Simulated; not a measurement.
`O[CH2][SnH2][SH]` + PH₃ → `[PH2][SnH2][SH]` + CH₃OH  (ligand exchange at the Sn–C bond)

Gas-phase electronic energies from the program, PBE0-D4/def2-TZVP geometries. CCSD(T)/CBS adds triple-zeta CCSD(T) − MP2 to the extrapolated MP2 energy (def2 sets, frozen cores). This one scheme is used for every species. Functionals use def2-TZVPP. Elements past krypton have def2 core potentials. For Sn outer-core shells are correlated without core-valence functions, which leaves a few kJ/mol of doubt a bond. One conformer a species, not always the lowest.

`O[CH2][SnH2][SH]`:

Z-matrix (Å, degrees):
```
C
Sn 1 2.174
O 1 1.404 2 109.8
H 1 1.097 2 108.7 3 123.5
H 1 1.091 2 109.7 3 -118.4
S 2 2.427 1 99.5 3 -33.6
H 2 1.708 1 115.6 3 -147.2
H 2 1.706 1 114.8 3 80.9
H 3 0.967 1 108.4 2 46.2
H 6 1.343 2 93.6 1 93.3
```

PH₃:

Cartesian coordinates in Å:
```
P -0.479 -0.326 -0.033
H -0.505 1.094 -0.051
H 0.571 -0.396 -0.985
H 0.413 -0.372 1.070
```

`[PH2][SnH2][SH]`:

Z-matrix (Å, degrees):
```
Sn
S 1 2.410
P 1 2.499 2 104.6
H 1 1.710 2 109.9 3 -117.6
H 1 1.709 2 107.4 3 122.5
H 2 1.343 1 93.6 3 -149.7
H 3 1.423 1 92.3 2 175.9
H 3 1.421 1 92.4 2 82.9
```

CH₃OH:

Z-matrix (Å, degrees):
```
C
O 1 1.409
H 1 1.097 2 112.4
H 1 1.090 2 107.0 3 -118.5
H 1 1.097 2 112.4 3 123.0
H 2 0.959 1 108.5 3 -61.6
```

Problem. Is it downhill or uphill in electronic energy at CCSD(T)/CBS, and by how much? (Estimate.)

Solution. Computed: Downhill: ΔE = -0.63 eV.

Problem. What do these levels give: PBE0-D4, ωB97X-V, PBE, r2SCAN, HF/def2-TZVPP, MP2/def2-TZVPP, SCS-MP2/def2-TZVPP, HF/def2-QZVPP, MP2/def2-QZVPP, HF/CBS(def2), MP2/CBS(def2), CCSD/CBS(def2)? (An estimate is asked.)

Solution. Computed: PBE0-D4 -0.67, ωB97X-V -0.62, PBE -0.62, r2SCAN -0.63, HF/def2-TZVPP -0.78, MP2/def2-TZVPP -0.63, SCS-MP2/def2-TZVPP -0.63, HF/def2-QZVPP -0.79, MP2/def2-QZVPP -0.65, HF/CBS(def2) -0.79, MP2/CBS(def2) -0.66, CCSD/CBS(def2) -0.66 eV.

Largest T1 diagnostic among the species: 0.013.

In def2-TZVPP, CCSD(T) changes the Hartree–Fock value by +0.18 eV (the triples alone add +0.02 eV) and MP2 changes it by +0.15 eV. From PBE to PBE0 (25 % exact exchange), in def2-TZVPP and without D4, ΔE moves by −0.06 eV.

Wall times of runs on species here (4 to 10 atoms): PBE0-D4/def2-TZVPP single point (4 runs), 0.65 to 3.2 s each on 2 to 4 threads; wB97X-V/def2-TZVPP single point (4 runs), 2 to 8.5 s each on 2 to 4 threads; MP2/def2-QZVPP single point (2 runs), 17 to 18 s each on 2 to 4 threads; PBE0-D4/def2-TZVP vibrational analysis (3 runs), 8.5 s to 1.9 min each on 2 threads; CCSD(T)/def2-TZVPP single point (4 runs), 1 s to 2.9 min each on 2 to 4 threads; CCSD(T)/def2-QZVPP single point (2 runs), 10 to 87 s each on 2 threads. They ran on AMD EPYC 7B13 or Arm Neoverse V2 (where recorded). Some hosts were shared, and the program was a development build.
